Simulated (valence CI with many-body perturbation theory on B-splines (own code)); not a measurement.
# Which ion has this spectrum?

A relativistic CI+MBPT calculation for an atom or ion with 7 electrons gives these levels (× 10³ cm⁻¹):

```tsv
J	Parity	E	g
3/2	odd	0.00	1.26
3/2	odd	73229	1.40
5/2	odd	73341	1.11
1/2	odd	74203	0.54
5/2	even	78261	1.38
1/2	even	79798	1.89
3/2	even	79822	1.13
1/2	even	144655	1.95
1/2	odd	146186	0.61
3/2	odd	147893	1.25
3/2	even	152091	1.56
5/2	even	152396	1.23
3/2	even	153531	0.94
1/2	even	153550	1.29
```

The energies are calculated, and their last digits are not significant.

(1) Which is it?
A. Hs101+
B. Db98+
C. Mt102+
D. Bh100+

## Answers

(1) A. Hs101+, ground level (2s^2 2p1/2^2 2p3/2) J=3/2.

Cost: the run behind this took 2.7 min (wall time) on one thread of Arm Neoverse V2. The host was shared, so the time is rough.
